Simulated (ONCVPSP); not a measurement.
# Configuration tests for beryllium (Be) (ONCV)

```
Element                 : Be
Generator               : ONCVPSP 4.0.1
Type                    : optimised norm-conserving Vanderbilt (ONCV)
Functional              : LDA (Perdew-Zunger)
Relativity              : non-relativistic
Frozen core             : [He]
Valence charge          : 2
Reference configuration : 2s2
Partial waves           : 2s: rc 1.95 bohr, ncon 3, nbas 6, qcut 4.1 1/bohr, 1 projector; p scattering state at 0.03 Ha: rc 1.75 bohr, ncon 4, nbas 9, qcut 5.6 1/bohr, 2 projectors, debl 3.3 Ha; d scattering state at 0.11 Ha: rc 2.05 bohr, ncon 3, nbas 6, qcut 5.2 1/bohr, 2 projectors, debl 1.9 Ha
Local potential         : polynomial inside 1.20 bohr (lpopt 5, dvloc0 6 Ha)
Core correction         : Teter function, fcfact 3, rcfact 1.4
```

In the p channel the program set the typed energies aside and used 0.050, 3.350 Ha.

Energies are relative to the spin-unpolarised reference configuration 2s2; without spin polarisation the order of configurations can differ from experiment.

```csv
valence configuration,charge,ΔE all-electron (eV),error AE − PS (meV)
2s1,+1,9.518,+8.3
2s1.5,+0.5,3.751,+1.5
2s1 2p1,0,3.517,+2.4
2s0 2p2,0,7.067,+9.9
```

Levels in the configuration 2s1:

```tsv
level	all-electron (eV)	pseudo (eV)
2s	-13.645	-13.623
```

Run time: the ONCVPSP run behind this took 2.1 s (wall time) on one thread (processor not recorded).
